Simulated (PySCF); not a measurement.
Job file and geometry (Å, from GFN2-xTB) of an NMR shielding run on SMILES [BH2-]1[NH+](CCC)[BH2-][NH2+]1, C3H14B2N2, GIAO PBE0/pcSseg-1 NMR shielding, non-relativistic, gas phase in PySCF 2.14.0, density-fitted response routines; density fitting, a coarse starting grid and PySCF grid level 2 are the driver's defaults:

```
$ OMP_NUM_THREADS=1 python probes_run.py task.json out

{"job": {"kind": "nmr", "xc": "PBE0", "basis": "pcSseg-1"}, "charge": 0, "multiplicity": 1}
C     -3.043762     0.468370     0.117606
C     -1.773784    -0.362321     0.251689
C     -0.608729     0.256041    -0.518008
N      0.623978    -0.500833    -0.336741
B      1.395069    -0.392451     1.049756
N      2.692572     0.189537     0.342212
B      1.942223     0.034007    -1.047600
H     -3.862611     0.005714     0.663093
H     -3.333496     0.557779    -0.927311
H     -2.888014     1.467974     0.516112
H     -1.493032    -0.442885     1.303259
H     -1.958978    -1.372957    -0.122667
H     -0.432713     1.273614    -0.163924
H     -0.853864     0.308199    -1.585908
H      0.432720    -1.464484    -0.583622
H      1.594472    -1.460212     1.531916
H      0.899072     0.397955     1.783772
H      2.919571     1.141992     0.594815
H      3.528918    -0.369183     0.446266
H      2.444461    -0.797866    -1.731732
H      1.767008     1.078953    -1.583455
```

Question: What does the program print?

Answer: 
```
coarse grid: 16240 points
cycle   1  E = -281.5599146152  dE =  6.183e-01  |g| = 4.378e-01  |ddm| = 3.753e+00
cycle   2  E = -281.5691868173  dE = -9.272e-03  |g| = 4.338e-01  |ddm| = 8.424e-01
cycle   3  E = -281.6175863188  dE = -4.840e-02  |g| = 5.319e-02  |ddm| = 4.140e-01
cycle   4  E = -281.6181333145  dE = -5.470e-04  |g| = 2.489e-02  |ddm| = 6.203e-02
cycle   5  E = -281.6182589625  dE = -1.256e-04  |g| = 3.989e-03  |ddm| = 1.575e-02
cycle   6  E = -281.6182618660  dE = -2.904e-06  |g| = 1.643e-03  |ddm| = 4.411e-03
final grid: 153232 points
cycle   7  E = -281.6497020254  dE = -6.815e-05  |g| = 9.999e-03  |ddm| = 3.455e-02
cycle   8  E = -281.6496936257  dE =  8.400e-06  |g| = 1.181e-02  |ddm| = 1.907e-02
cycle   9  E = -281.6497273615  dE = -3.374e-05  |g| = 8.622e-04  |ddm| = 1.004e-02
cycle  10  E = -281.6497275112  dE = -1.497e-07  |g| = 2.339e-04  |ddm| = 6.516e-04
cycle  11  E = -281.6497275217  dE = -1.052e-08  |g| = 6.327e-05  |ddm| = 1.994e-04
cycle  12  E = -281.6497275227  dE = -9.536e-10  |g| = 1.704e-05  |ddm| = 7.319e-05
converged SCF energy = -281.6497275227

GIAO shielding tensors (ppm)
atom      isotropic    diamagn.    paramagn.     s11        s22        s33       span
  0 C      173.266     245.001     -71.735    163.732    167.559    188.507     24.775
  1 C      159.663     249.287     -89.624    142.992    162.752    173.246     30.254
  2 C      127.073     247.750    -120.677    100.410    119.470    161.341     60.931
  3 N      224.595     321.782     -97.187    201.840    224.339    247.606     45.765
  4 B      112.415     192.296     -79.881     98.690    107.032    131.522     32.832
  5 N      247.349     318.677     -71.328    236.653    238.688    266.706     30.053
  6 B      112.618     191.274     -78.657     97.411    108.308    132.135     34.725
  7 H       30.484      26.902       3.583     25.837     27.651     37.965     12.128
  8 H       30.866      28.491       2.375     26.524     28.976     37.098     10.573
  9 H       30.853      29.019       1.834     26.352     29.236     36.972     10.620
 10 H       29.996      32.649      -2.654     25.132     30.912     33.943      8.811
 11 H       30.707      32.312      -1.605     25.739     30.748     35.633      9.895
 12 H       29.207      33.670      -4.463     25.007     30.655     31.961      6.954
 13 H       29.049      32.752      -3.704     24.365     29.541     33.240      8.875
 14 H       30.147      35.459      -5.312     22.152     29.610     38.677     16.525
 15 H       28.373      32.263      -3.890     24.690     28.969     31.459      6.769
 16 H       28.685      32.584      -3.899     24.311     30.391     31.352      7.041
 17 H       29.927      30.640      -0.713     23.127     26.819     39.835     16.708
 18 H       30.047      29.000       1.047     23.442     25.995     40.704     17.261
 19 H       28.340      31.232      -2.891     24.731     28.614     31.677      6.946
 20 H       28.673      31.226      -2.553     24.825     29.445     31.748      6.923
```

Size and cost of the density-fitted run: 189 basis functions, 28 s wall time on 1 thread of an Arm Neoverse V1, shared host; peak memory 0.84 GiB.
